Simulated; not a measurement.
Consider the formal exchange of groups at the Al–H bond: `[CH2]1[CH2][AlH]1` + `CCN` → `[CH3][Al]1[CH2][CH2]1` + CH₃NH₂.

Calculated with an electronic-structure code (gas phase, PBE0-D4/def2-TZVP geometries, no zero-point term in ΔE). CBS: MP2 limit from def2 TZ/QZ plus the TZ coupled-cluster correction, frozen cores. DFT in def2-TZVPP. Each species was taken in one conformer, which may not be the lowest.

```tsv
species	PBE-QIDH energy (Eh)
`[CH2]1[CH2][AlH]1`	-321.29425
`CCN`	-135.04485
`[CH3][Al]1[CH2][CH2]1`	-360.58607
CH₃NH₂	-95.76763
```

Work out ΔE.

ΔE = (-360.58607) + (-95.76763) − (-321.29425) − (-135.04485) = -0.01460 Eh = -38.3 kJ/mol. CCSD(T)/CBS gives -38.0 kJ/mol.

Largest T1 diagnostic among the species: 0.011.

In def2-TZVPP, CCSD(T) changes the Hartree–Fock value by −4.2 kJ/mol (the triples alone add −0.6 kJ/mol) and MP2 changes it by −6.9 kJ/mol. At CCSD(T), def2-SVP lies +13.7 kJ/mol from the extrapolated value and def2-TZVPP +1.1 kJ/mol. From BLYP to BHLYP (50 % exact exchange), in def2-TZVPP and without D4, ΔE moves by +4.1 kJ/mol.

Wall-clock times of runs on species here (7 to 11 atoms): CCSD(T)/def2-SVP single point (4 runs), 0.6 to 4.4 s each; PBE0-D4/def2-TZVP vibrational analysis (4 runs), 25 s to 3.5 min each. They ran on 2 threads of Arm Neoverse V1 (where recorded). Some hosts were shared with other jobs. The program was a development build.
